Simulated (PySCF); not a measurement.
Species: 2-isopropylpyridine, C8H11N.
Structure used (PBE0-D3(BJ)/def2-SVP), in Å, numbered top down from 1:
```
atom  x, y, z in Å
C1    -1.925    0.040    1.278
C2    -1.453   -0.185   -0.157
C3    -2.153    0.764   -1.128
C4     0.047   -0.017   -0.249
C5     0.881   -1.069   -0.644
C6     2.255   -0.855   -0.710
C7     2.754    0.402   -0.379
C8     1.843    1.387    0.003
N9     0.533    1.187    0.067
H10   -3.018   -0.066    1.354
H11   -1.461   -0.678    1.971
H12   -1.648    1.053    1.606
H13   -1.687   -1.224   -0.447
H14   -1.853    0.567   -2.169
H15   -3.247    0.659   -1.061
H16   -1.885    1.804   -0.890
H17    0.451   -2.041   -0.896
H18    2.927   -1.660   -1.016
H19    3.824    0.619   -0.415
H20    2.198    2.389    0.272
```

Level of theory: PySCF, PBE0-D3(BJ)/def2-SVP geometry optimisation, gas phase.

Take the most abundant isotopes and a rigid rotor. The values belong to one conformer with, in the numbering `[CH3:1][CH:2]([CH3:3])[c:4]1[cH:5][cH:6][cH:7][cH:8][n:9]1`, C1–C2–C4–C5 118°.

Q: What are A, B and C (MHz)?

A: Ia = 147.58, Ib = 445.80, Ic = 484.62 u·Å²; 505379 MHz·u·Å²/I gives A = 3425, B = 1134, C = 1043 MHz.

Q: What kind of rotor is it?

A: A near-prolate asymmetric top: κ = (2 × 1134 − 3425 − 1043)/(3425 − 1043) = -0.92.

Q: What does the inertial defect say?

A: Not planar: Δ = Ic − Ia − Ib = -108.76 u·Å². For a rigid frame Δ = −2 Σ m c², so Σ m c² = 54.38 u·Å² lies off the ab plane: 16.18 from hydrogen and 38.20 from heavier atoms. The atom farthest from that plane is 2.17 Å away.

Q: Give the other two planar moments, Paa and Pbb, and the rms extents of the mass along the axes.

A: Paa = Σ m a² = (Ib + Ic − Ia)/2 = 391.43 and Pbb = Σ m b² = (Ia + Ic − Ib)/2 = 93.20 u·Å². With the mass M = 121.09 u, the rms extents √(P/M) along a, b and c are 1.80, 0.88, 0.67 Å.

Q: Which lines would a microwave search look for?

A: The dipole components are |μa| = 1.04 D, |μb| = 1.38 D, |μc| = 0.00 D; the mirror of this Cs structure is the ab plane, so μc vanishes by symmetry and there are no c-type lines. The squared components, which scale the intensities, stand as 0.56 : 1.00 (a : b). Some lines, for components of 0.1 D or more:

| type | branch | J(Ka,Kc) | MHz | lower level (cm⁻¹) |
| --- | --- | --- | --- | --- |
| b | R | 2(0,2) ← 1(1,1) | 2059 | 0.149 |
| a | R | 1(0,1) ← 0(0,0) | 2176 | 0.000 |
| b | Q | 1(1,0) ← 1(0,1) | 2382 | 0.073 |
| b | Q | 2(1,1) ← 2(0,2) | 2475 | 0.218 |
| a | R | 2(1,2) ← 1(1,1) | 4262 | 0.149 |
| a | R | 2(0,2) ← 1(0,1) | 4350 | 0.073 |
| a | R | 2(1,1) ← 1(1,0) | 4444 | 0.152 |
| b | R | 1(1,1) ← 0(0,0) | 4467 | 0.000 |
| b | R | 2(1,2) ← 1(0,1) | 6553 | 0.073 |
| b | Q | 2(2,0) ← 2(1,1) | 6875 | 0.300 |
| b | Q | 2(2,1) ← 2(1,2) | 7145 | 0.291 |
| b | R | 2(2,1) ← 1(1,0) | 11316 | 0.152 |
| b | R | 2(2,0) ← 1(1,1) | 11410 | 0.149 |

Q: Estimate the classical rotational partition function at 10 K, 25 K and 200 K.

A: Point group Cs, symmetry number σ = 1; q = (√π/σ)·√((kT/h)³/(ABC)), k/h = 20836.6 MHz/K: 2650 at 10 K, 10500 at 25 K, 237000 at 200 K.

Stationary, but not proved a minimum. No vibrational averaging or centrifugal distortion is included, and the geometry carries the error of its method. A rigid rotor knows nothing of internal rotation, which can split or shift real lines. Quadrupole hyperfine structure (14N) is left out.

The PBE0-D3(BJ)/def2-SVP geometry optimisation behind this (20 atoms in its input) needed 42 s on one thread of Arm Neoverse V2, with a peak memory of 0.83 GiB. The host was shared, so the time is rough.
